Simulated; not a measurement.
A set of 12 reactions (redistribution), with CCSD(T)/CBS values in kJ/mol:

```
                                                                                                                                   reaction     ΔE
                                                                                `CC[Se]BF` + `C[SiH2]C(=N)N` → `CC[Se][SiH2]C` + `N=C(N)BF`  -10.8
                                                                 `[NH2][In]([NH2])[Br]` + `O[SiH2]CS` → `[NH2][In]([SH])[Br]` + `NC[SiH2]O`  -41.2
                                                    `[SiH3][SnH2][SH]` + `C[NH][SnH]([F])[Cl]` → `C[NH][SnH2][SiH3]` + `[F][SnH]([SH])[Cl]`   19.2
                                                                      `[GeH3][Te][GeH3]` + `B1O[SiH2]1` → `[GeH3][TeH]` + `[GeH3][SiH]1BO1`   51.2
                                                              `C[O][GeH2][CH3]` + `C[CH]([GeH3])C#N` → `C[O][GeH2][C]#N` + `C[CH](C)[GeH3]`   15.0
`[F][Ga]([Cl])[GeH3]` + `C[B-]1(Cl)OC(C(F)(F)F)=CC(C(F)(F)F)=[O+]1` → `FC(F)(F)C1=CC(C(F)(F)F)=[O+][Ga-]([F])([Cl])[O]1` + `C[B](Cl)[GeH3]`   49.0
                                                              `[OH][GeH]([F])[GeH3]` + `OCS[SiH3]` → `OC[S][GeH3]` + `[OH][GeH]([F])[SiH3]`   25.9
                                                                    `[OH][InH][CH2][SiH3]` + `SB(Cl)Cl` → `[OH][InH][B](Cl)Cl` + `[SiH3]CS`  128.4
                                              `N[SiH]([SiH3])O[SiH3]` + `B[CH2][GeH2][CH3]` → `B[SiH]([SiH3])O[SiH3]` + `[CH3][GeH2][CH2]N`  204.9
                                                                    `CB(S)O[SiH3]` + `C[CH2][GeH2][CH3]` → `C[CH2][GeH2][SiH3]` + `COB(C)S`  146.9
                                                                                            `CB[S][GeH3]` + `CBCO` → `CBBC` + `OC[S][GeH3]`  153.9
                                                                                           `BSBS` + `F[SiH](F)Cl` → `BSB` + `F[Si](F)(S)Cl`   30.0
```

Calculated with an electronic-structure code (gas phase, PBE0-D4/def2-TZVP geometries, no zero-point term in ΔE). CBS: MP2 limit from def2 TZ/QZ plus the TZ coupled-cluster correction, frozen cores. DFT in def2-TZVPP. B3LYP here is the variant with VWN-RPA as its local correlation; programs differ in this. def2 core potentials past Kr. For Br, Ga, Ge, In, Se, Sn, Te outer-core shells are correlated without core-valence functions, which leaves a few kJ/mol of doubt a bond. Scalar relativity is left out up to krypton. One conformer a species, not always the lowest.

Give the mean, mean absolute and largest difference (level minus CCSD(T)/CBS, kJ/mol) for: PBE-D4, r2SCAN-D4, PBE0-D4, B3LYP-D4, ωB97X-V, r2SCAN, B3LYP, SCS-MP2/def2-TZVPP, CCSD/def2-TZVPP, CCSD(T)/def2-TZVPP, MP2/def2-QZVPP, SCS-MP2/def2-QZVPP, MP2/CBS(def2), CCSD/CBS(def2). (An estimate is asked.)

The program gave:
| level | mean | mean absolute | largest |
| --- | --- | --- | --- |
| PBE-D4 | -3.2 | 9.3 | -25.6 |
| r2SCAN-D4 | -0.2 | 4.1 | 8.7 |
| PBE0-D4 | -2.3 | 5.8 | -16.9 |
| B3LYP-D4 | -1.7 | 3.9 | -7.3 |
| ωB97X-V | -2.5 | 3.5 | -7.6 |
| r2SCAN | -0.2 | 4.1 | 8.8 |
| B3LYP | -2.2 | 5.2 | -9.1 |
| SCS-MP2/def2-TZVPP | 1.4 | 3.3 | 8.8 |
| CCSD/def2-TZVPP | -1.6 | 2.7 | -8.6 |
| CCSD(T)/def2-TZVPP | -0.9 | 2.6 | -5.4 |
| MP2/def2-QZVPP | 5.3 | 5.3 | 13.4 |
| SCS-MP2/def2-QZVPP | 2.0 | 3.2 | 10.4 |
| MP2/CBS(def2) | 5.6 | 5.8 | 14.1 |
| CCSD/CBS(def2) | -0.7 | 1.4 | -3.2 |

The largest T1 diagnostic in the set is 0.017, for `B1O[SiH2]1` (customary mark 0.02).

CCSD(T)/CBS is a level of theory with its own doubt, and the functionals carry their triple-zeta basis error, so these figures describe this set and don't rank the functionals.

Wall-clock times of runs on species here (5 to 20 atoms): PBE-D4/def2-TZVPP single point (47 runs), 0.8 to 8.5 s each on 2 to 11 threads, plus one NVIDIA H100 GPU for 5 of the runs; B3LYP-D4/def2-TZVPP single point (47 runs), 1.4 to 15 s each on 2 to 11 threads, plus one NVIDIA H100 GPU for 5 of the runs; r2SCAN-D4/def2-TZVPP single point (47 runs), 1.4 to 12 s each on 2 to 11 threads, plus one NVIDIA H100 GPU for 5 of the runs; MP2/def2-QZVPP single point (47 runs), 4 to 40 s each on 2 to 11 threads, plus one NVIDIA H100 GPU for 6 of the runs; PBE0-D4/def2-TZVP relaxation (47 runs), 8 s to 1.9 min each on 2 to 11 threads, plus one NVIDIA H100 GPU for 5 of the runs; PBE0-D4/def2-TZVP vibrational analysis (33 runs), 34 s to 12 min each on 2 to 4 threads. They ran on various AMD EPYC, Arm Neoverse and Intel Xeon processors (where recorded). Some hosts and some GPUs were shared, and the program was a development build.
